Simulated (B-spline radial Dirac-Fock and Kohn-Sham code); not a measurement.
## How the binding energies of Am⁴³⁺ add up

System: Am⁴³⁺ in the configuration 1s2 2s2 2p6 3s2 3p6 3d10 4s2 4p6 4d10 4f6; nuclear rms radius 5.9048 fm (A = 243).

Input file task.json (cfg lists n, l and occupation; rrms is the nuclear radius in fm):

```json
{"items": [{
  "Z": 95,
  "q": 43,
  "cfg": [[1, 0, 2], [2, 0, 2], [2, 1, 6], [3, 0, 2], [3, 1, 6], [3, 2, 10], [4, 0, 2], [4, 1, 6], [4, 2, 10], [4, 3, 6]],
  "A": 243,
  "rrms": 5.9048,
  "do": ["binding"]
}]}
```

Command: `python xray_run.py task.json out`

The computed values come from a radial atomic solver: relaxed Dirac-Fock hole states (ΔSCF) with Breit and QED corrections and a finite nucleus. Electron correlation is not included. Energies are counted from the vacuum level.

All terms are in eV, carry their sign (relaxation lowers the binding energy) and add up to the binding energy; ⟨r⟩ is the mean radius of the orbital in the initial state.

| subshell | −ε (Koopmans) | relaxation | Breit | QED | binding energy | ⟨r⟩ (bohr) |
| --- | --- | --- | --- | --- | --- | --- |
| 1s | 127707.5 | -81.42 | -537.27 | -287.57 | 126801.2 | 0.013 |
| 2s | 25789.0 | -39.10 | -68.78 | -48.65 | 25632.4 | 0.054 |
| 2p1/2 | 24934.8 | -45.00 | -113.34 | -4.63 | 24771.8 | 0.043 |
| 2p3/2 | 20433.8 | -38.47 | -59.50 | -6.58 | 20329.2 | 0.054 |
| 3s | 7964.5 | -14.55 | -14.60 | -11.57 | 7923.8 | 0.140 |
| 3p1/2 | 7578.2 | -15.94 | -23.97 | -1.49 | 7536.8 | 0.131 |
| 3p3/2 | 6511.3 | -13.20 | -12.09 | -1.85 | 6484.2 | 0.149 |
| 3d3/2 | 5911.9 | -16.20 | -10.76 | 0.72 | 5885.7 | 0.129 |
| 3d5/2 | 5700.7 | -15.25 | -7.36 | 0.21 | 5678.3 | 0.134 |
| 4s | 3272.3 | -2.84 | -4.26 | -3.42 | 3261.8 | 0.293 |
| 4p1/2 | 3094.6 | -3.03 | -6.81 | -0.42 | 3084.4 | 0.290 |
| 4p3/2 | 2779.0 | -2.32 | -3.29 | -0.55 | 2772.8 | 0.320 |
| 4d3/2 | 2497.9 | -2.63 | -2.74 | 0.19 | 2492.7 | 0.310 |
| 4d5/2 | 2437.3 | -2.38 | -1.78 | 0.05 | 2433.2 | 0.319 |
| 4f | 2092.3 | -2.96 | -0.53 | 0.15 | 2088.9 | 0.297 |

For the deepest level, K (1s), the Breit terms make up -0.424 % of the binding energy, QED -0.227 % and orbital relaxation -0.064 %.

Spin-orbit splittings: 2p 4442.6 eV, 3p 1052.6 eV, 3d 207.3 eV, 4p 311.6 eV, 4d 59.52 eV.

Going to the tabulated ground configuration of the next ion removes an electron from N6,7 (4f), computed at 2088.9 eV. NIST lists 2070 ± 100 eV as the ionisation energy of this species (theoretical), -18.92 eV from the computed value, within the stated uncertainty.
